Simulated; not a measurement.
Results at the PBE0-D4/def2-TZVP geometry: size of the dipole moment (ωB97M-V/def2-TZVPP) 1.35 D; HOMO–LUMO gap (B3LYP/def2-TZVPP) 4.99 eV; HOMO–LUMO gap (PBE0/def2-TZVPP) 5.44 eV.

Each molecule was computed in one conformer, which needn't be the lowest.

Which molecule gave them?
A. `FB1C=C1`
B. `O=C[SiH](O)Cl`
C. `O[Si@@H]1O[C@@H]1Cl`
D. `[SiH3]N=C=[CH][GeH3]`

B. The others give `FB1C=C1`: 1.96, 7.03, 7.48; `[SiH3]N=C=[CH][GeH3]`: 0.84, 5.47, 5.91; `O[Si@@H]1O[C@@H]1Cl`: 1.67, 6.89, 7.35.

B3LYP here is the variant with VWN-RPA as its local correlation; programs differ in this.

Wall-clock times of runs on species here: PBE0-D4/def2-TZVP vibrational analysis (3 runs), 27 s to 3.1 min each. They ran on 2 threads of various AMD EPYC, Arm Neoverse and Intel Xeon processors. Shared hosts; development build.
